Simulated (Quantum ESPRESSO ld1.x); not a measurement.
Values are calculated unless marked as measured or tabulated.
Problem. The aim is neutral lawrencium in [Rn] 5f14 7s2 7p1. What will ld1.x (Quantum ESPRESSO 7.5) do with this input?

```
 &input
    zed=103.0,
    iswitch=7,
    rel=1,
    lsd=1,
    dft='SLA-VWN',
    config='[Rn] 5f14 7s2 7p1',
    prefix='ld1',
    max_out_wfc=37,
    file_charge='ld1.rho',
 /
```

Solution. Refused. The program stops in ld1_readin with "wrong iswitch": iswitch takes 1 to 4.

Output (excerpt):

```
     Program LD1 v.7.5 starts

 %%%%%%%%%%%%%%%%%%%%%%%%%%%%%%%%%%%%%%%%%%%%%%%%%%%%%%%%%%%%%%%%%%%%%%%%%%%%%%
     Error in routine ld1_readin (1):
     wrong iswitch
 %%%%%%%%%%%%%%%%%%%%%%%%%%%%%%%%%%%%%%%%%%%%%%%%%%%%%%%%%%%%%%%%%%%%%%%%%%%%%%

     stopping ...
```

Run on one thread of a shared host, so times are rough (Intel(R) Xeon(R) Processor @ 2.60GHz): 0.33 s of CPU time, 0.82 s wall, peak memory 26 MiB.
